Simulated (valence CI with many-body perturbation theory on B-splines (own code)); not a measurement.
## Es⁸⁶⁺: electric-dipole lines

Calculated by valence CI with perturbative core correlation (CI+MBPT): three valence electrons over a frozen Dirac-Fock core [Ne], radial functions for each j: 11 s, 11 p, 10 d, 8 f, 5 g, 2 h, with the one-electron correlation potential Σ1 (screened to all orders), the two-electron term Σ2, the three-electron term Σ3, Breit, model QED; selected single and double excitations, second order for the rest, scaled by the run's own slope (own B-spline code, finite nucleus).

No measured spectrum was set against this ion. As an estimate, large intervals hold to a few tenths of a per cent, small ones and those within an open d or f shell to about a per cent.

Lines 51 to 100 of 573 in falling wavelength, among levels below 516.76 Ry, chosen from the strongest by gf and those to the six lowest levels. Wavelengths and rates use the calculated energies. Electric multipoles are in the length gauge with retardation, E1 and E2 with the static RPA response of the core. Weak lines are less certain than strong ones. Lines between different terms over intervals too small for the method are left out, as are lines whose strength nearly cancels. The highest levels of a list are the least certain.

Levels are named by their leading jj configuration (3d3/2^4 stands for four electrons in 3d with j = 3/2), which in mixed levels can hold well under half, so a name can repeat and another be missing. Letters in brackets count levels of one name in rising energy.

```tsv
λ vac (nm)	Upper	Lower	A (s⁻¹)	S (a.u.)
2.189	(3p3/2 3d5/2^2) J=5/2 [a]	(3p3/2^2 3d5/2) J=3/2	3.42e+11	1.06e-02
2.124	(3s 3p3/2 3d5/2) J=3/2 [a]	(3s 3p3/2^2) J=3/2	4.44e+11	8.40e-03
2.106	(3s 3d5/2^2) J=5/2	(3s 3p3/2 3d5/2) J=3/2 [b]	3.37e+11	9.33e-03
2.091	(3s 3d5/2^2) J=9/2	(3s 3p3/2 3d5/2) J=7/2 [b]	3.38e+11	1.53e-02
2.088	(3d3/2 3d5/2^2) J=7/2 [a]	(3p3/2 3d3/2 3d5/2) J=5/2 [c]	7.02e+11	2.52e-02
2.086	(3p1/2 3d3/2 3d5/2) J=7/2 [b]	(3s 3d3/2^2) J=5/2	2.70e+11	9.68e-03
2.085	(3p1/2 3d5/2^2) J=9/2	(3s 3d3/2 3d5/2) J=7/2 [a]	4.26e+11	1.91e-02
2.082	(3s 3p1/2 3d5/2) J=5/2 [a]	(3s 3p1/2 3p3/2) J=3/2 [b]	6.79e+08	1.82e-05
2.073	(3s 3d5/2^2) J=7/2	(3s 3p3/2 3d5/2) J=5/2 [b]	1.63e+12	5.72e-02
2.062	(3d3/2 3d5/2^2) J=9/2	(3p3/2 3d3/2 3d5/2) J=7/2 [c]	1.41e+12	6.10e-02
2.059	(3d3/2 3d5/2^2) J=7/2 [b]	(3p3/2 3d3/2 3d5/2) J=5/2 [d]	7.15e+11	2.46e-02
2.048	(3p3/2 3d5/2^2) J=11/2	(3p3/2^2 3d5/2) J=9/2	7.16e+11	3.64e-02
2.046	(3d3/2 3d5/2^2) J=11/2	(3p3/2 3d3/2 3d5/2) J=9/2 [b]	1.75e+12	8.87e-02
2.044	(3s 3d5/2^2) J=3/2	(3s 3p3/2 3d5/2) J=5/2 [b]	4.01e+11	6.77e-03
2.043	(3s 3d3/2 3d5/2) J=3/2 [b]	(3s 3p3/2 3d3/2) J=1/2 [b]	4.60e+11	7.75e-03
2.041	(3p1/2 3d3/2 3d5/2) J=5/2 [b]	(3p1/2 3p3/2 3d3/2) J=3/2 [b]	3.99e+11	1.01e-02
2.041	(3s 3d3/2 3d5/2) J=7/2 [b]	(3s 3p3/2 3d3/2) J=5/2 [c]	1.08e+12	3.64e-02
2.039	(3s 3d3/2 3d5/2) J=5/2 [b]	(3s 3p3/2 3d3/2) J=5/2 [c]	4.03e+11	1.01e-02
2.036	(3s 3d5/2^2) J=3/2	(3s 3p3/2 3d5/2) J=3/2 [b]	6.58e+11	1.10e-02
2.036	(3p1/2 3d3/2 3d5/2) J=7/2 [a]	(3p1/2 3p3/2 3d3/2) J=7/2	2.32e+11	7.74e-03
2.033	(3d3/2 3d5/2^2) J=5/2 [a]	(3p3/2 3d3/2 3d5/2) J=3/2 [b]	1.27e+12	3.17e-02
2.032	(3p1/2 3d5/2^2) J=7/2	(3p1/2 3p3/2 3d5/2) J=5/2 [b]	1.44e+12	4.75e-02
2.029	(3p3/2 3d5/2^2) J=7/2 [b]	(3p3/2^2 3d5/2) J=5/2 [b]	2.59e+12	8.54e-02
2.025	(3p1/2 3d5/2^2) J=5/2	(3p1/2 3p3/2 3d5/2) J=3/2 [b]	4.20e+11	1.03e-02
2.024	(3d3/2 3d5/2^2) J=5/2 [b]	(3p3/2 3d3/2 3d5/2) J=3/2 [c]	7.24e+11	1.78e-02
2.021	(3p3/2 3d3/2 3d5/2) J=7/2 [b]	(3p3/2^2 3d3/2) J=7/2	6.70e+11	2.18e-02
2.015	(3d3/2^2 3d5/2) J=5/2 [a]	(3p3/2 3d3/2^2) J=5/2	4.20e+11	1.02e-02
2.015	(3s 3p1/2 3d5/2) J=3/2	(3s 3p1/2 3p3/2) J=1/2	9.76e+11	1.58e-02
2.013	(3p1/2 3d5/2^2) J=3/2	(3p1/2 3p3/2 3d5/2) J=1/2	4.27e+11	6.87e-03
2.012	(3d3/2 3d5/2^2) J=5/2 [a]	(3p3/2 3d3/2 3d5/2) J=5/2 [c]	3.42e+11	8.25e-03
2.008	(3s 3p1/2 3d5/2) J=5/2 [a]	(3s 3p1/2 3p3/2) J=5/2	3.85e+10	9.23e-04
2.006	(3p3/2 3d3/2 3d5/2) J=3/2 [a]	(3p3/2^2 3d3/2) J=3/2 [a]	4.55e+11	7.25e-03
2.005	(3p1/2 3p3/2 3d5/2) J=3/2 [a]	(3p1/2 3p3/2^2) J=3/2	5.78e+11	9.19e-03
2.005	(3d3/2 3d5/2^2) J=9/2	(3p3/2 3d3/2 3d5/2) J=7/2 [b]	1.46e+11	5.80e-03
2.004	(3p3/2 3d3/2 3d5/2) J=5/2 [b]	(3p3/2^2 3d3/2) J=3/2 [a]	6.01e+11	1.43e-02
2.002	(3s 3d3/2 3d5/2) J=1/2	(3s 3p3/2 3d3/2) J=1/2 [b]	1.12e+12	8.86e-03
2.001	(3d3/2 3d5/2^2) J=7/2 [a]	(3p3/2 3d3/2 3d5/2) J=5/2 [b]	3.05e+11	9.66e-03
1.997	(3d3/2 3d5/2^2) J=7/2 [a]	(3p3/2 3d3/2 3d5/2) J=5/2 [a]	2.79e+11	8.77e-03
1.996	(3p3/2 3d3/2 3d5/2) J=3/2 [c]	(3p3/2^2 3d3/2) J=3/2 [b]	9.12e+11	1.43e-02
1.994	(3p3/2 3d5/2^2) J=5/2 [b]	(3p3/2^2 3d5/2) J=3/2	8.21e+11	1.93e-02
1.989	(3d3/2^2 3d5/2) J=3/2	(3p3/2 3d3/2^2) J=1/2	4.28e+11	6.64e-03
1.988	(3s 3d3/2 3d5/2) J=5/2 [b]	(3s 3p3/2 3d3/2) J=3/2 [b]	6.86e+11	1.60e-02
1.988	(3s 3d5/2^2) J=9/2	(3s 3p3/2 3d5/2) J=7/2 [a]	1.43e+12	5.54e-02
1.987	(3d3/2 3d5/2^2) J=7/2 [b]	(3p3/2 3d3/2 3d5/2) J=9/2 [b]	3.06e+11	9.47e-03
1.987	(3p3/2 3d5/2^2) J=5/2 [a]	(3p3/2^2 3d5/2) J=7/2	5.35e+11	1.24e-02
1.982	(3d3/2^2 3d5/2) J=5/2 [a]	(3p3/2 3d3/2^2) J=3/2 [a]	7.31e+11	1.69e-02
1.981	(3p1/2 3d3/2 3d5/2) J=5/2 [a]	(3p1/2 3p3/2 3d3/2) J=3/2 [a]	6.49e+11	1.49e-02
1.980	(3s 3d5/2^2) J=3/2	(3s 3p3/2 3d5/2) J=1/2	6.77e+11	1.04e-02
1.980	(3d3/2^2 3d5/2) J=9/2	(3p3/2 3d3/2^2) J=7/2	1.27e+12	4.85e-02
1.980	(3p3/2 3d5/2^2) J=7/2 [a]	(3p3/2^2 3d5/2) J=9/2	3.14e+11	9.62e-03
```

The calculation behind this took 28 s on one thread of AMD EPYC 9R45 (Zen 5). The host was shared with other jobs, which can slow a run.
